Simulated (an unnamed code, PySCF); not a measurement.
Gas-phase reaction in SMILES: [Cl][Ca][Cl] → [Cl][Ca][Cl] as triplet, charge 0
All structures are relaxed separately with B3LYP-D3(BJ) in the unnamed code; no conformer search. The singlet is linear; the triplet relaxed to a sharply bent C2v triangle with the two Cl atoms at bonding distance, so its SMILES only names the parent molecule. The spin state of an ion or metal species was assumed, not searched.

Property: adiabatic triplet-singlet gap (electronic energy difference), in kJ/mol. Correlated levels leave the core frozen; radicals and triplets are spin-unrestricted; no spin-orbit term is included. The frozen core is the preceding noble-gas configuration, with the filled d and f shells of earlier blocks. The outer core of K, Ca and their heavier congeners is not correlated, a term that matters for these elements. Non-relativistic. 

```csv
level,program,adiabatic triplet-singlet gap (kJ/mol)
HF/def2-SVPD,unnamed code,367.0
HF/def2-TZVPPD,unnamed code,360.5
HF/def2-QZVPP,unnamed code,364.5
HF-D3(BJ)/def2-TZVPD,PySCF + dftd3,348.7
revPBE/def2-TZVPD,unnamed code,358.1
BP86/def2-TZVPD,PySCF,356.5
TPSS-D4/def2-TZVPD,PySCF + dftd4,365.3
PBE0/6-31G*,unnamed code,376.0
PBE0-D4/def2-TZVPD,unnamed code + dftd4,369.4
BHLYP-D3(BJ)/def2-TZVPD,unnamed code + dftd3,379.1
r2SCANh-D4/def2-TZVPD,unnamed code + dftd4,373.1
r2SCAN0-D4/def2-TZVPD,unnamed code + dftd4,378.4
r2SCAN0/def2-TZVPD,unnamed code,378.9
CAM-B3LYP-D4/def2-TZVPD,unnamed code + dftd4,379.7
CAM-B3LYP/def2-TZVPD,unnamed code,381.8
B2PLYP-D4/def2-TZVPD,unnamed code + dftd4,379.9
PBE-QIDH/def2-TZVPD,unnamed code,395.7
RPA@PBE/def2-QZVPP,unnamed code,348.8
SCS-MP2/def2-TZVPP,unnamed code,404.0
CCSD/6-31G,unnamed code,372.4
```
